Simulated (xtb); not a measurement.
xtb input:

```bash
xtb mol.xyz --gfn 1 --sp --chrg -1 --uhf 1
```
mol.xyz:
```
3

Hf    -0.11430545    -0.02686156    -0.14475332
O      1.66753911     0.35492899    -0.30264684
O     -0.63879008    -0.11317493     1.60542674
```

### Question
Which total energy does the run end on?

### Answer
-10.68648 Eh (GFN1-xTB).
